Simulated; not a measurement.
Saddle point of CH$_{4}$BFO, closed shell (CH₄BFO ([CH3][O][BH][F]) → CH₂BFO ([F][B]1[CH2][O]1) + H₂; bonds formed: B1–C4, H2–H5; bonds broken: B1–H2, C4–H5), PBE0-D4/def2-TZVP structure:

B1  (-0.013, -0.723, -0.066)
H2  (0.484, -0.813, -1.302)
O3  (-1.249, -0.065, -0.072)
C4  (-0.221, 0.803, 0.358)
H5  (0.849, -0.073, -0.768)
F6  (0.393, -1.781, 0.660)
H7  (-0.091, 1.700, -0.246)
H8  (-0.153, 0.953, 1.435)
(Å)

Energies are electronic, without zero-point energy. Barriers and step energies count from the start structure reached by relaxing down the imaginary mode; all methods use the PBE0-D4 structures, on which another method's saddle can fall below an end. Computed with an electronic-structure code (basis: def2-TZVPP, with def2-QZVPP for the basis limit); correlated methods freeze the cores. B3LYP uses VWN-RPA correlation. Extrapolation: Hartree–Fock as exp(−7.88 √X), correlation as X^−2.97.

| method | barrier (eV) | step energy (eV) |
| --- | --- | --- |
| SPW92 | ? | 2.250 |
| PBE-D4 | 2.811 | 2.000 |
| BLYP-D4 | 3.143 | 2.010 |
| r2SCAN-D4 | 3.012 | 2.106 |
| B97M-V | 3.074 | 2.073 |
| PBE0-D4 | 3.051 | 2.175 |
| B3LYP-D4 | 3.309 | 2.167 |
| r2SCAN0-D4 | ? | 2.234 |
| BHLYP-D4 | 3.625 | 2.379 |
| CAM-B3LYP-D4 | 3.393 | 2.266 |
| wB97X-V | 3.302 | 2.191 |
| wB97M-V | 3.268 | 2.150 |
| B2PLYP | 3.357 | 2.169 |
| PBE-QIDH | 3.252 | 2.250 |
| RPA on PBE | 3.336 | 2.099 |
| HF | ? | 2.504 |
| MP2 | 3.271 | 2.123 |
| CCSD | 3.490 | 2.238 |
| CCSD(T) | 3.355 | 2.168 |

Task: Fill in the withheld barriers. (Judge from chemistry; the value comes from the calculation.)

Result: The calculation gives: HF 4.245; SPW92 2.607; r2SCAN0-D4 3.185 eV. Each is the energy of the saddle less that of the start structure, by the same method.

For comparison, the barrier by CCSD(T) at an estimated basis limit (MP2 extrapolated from triple and quadruple zeta, plus CCSD(T) − MP2 in triple zeta) is 3.350 eV.

T1 diagnostic: at most 0.015.

Labels in which every atom is bracketed show which atoms are joined, not bond orders.

For scale, one of the runs: CCSD(T)/def2-TZVPP, 180 basis functions, launched by `dft run in.yaml --threads 2 --pin off --events-out ev --progress --plain --max-ram 4352MiB`. The run took 44 s on 2 CPU threads of an Intel Xeon Platinum 8488C (shared host), with 1.9 GiB of host memory at its peak.
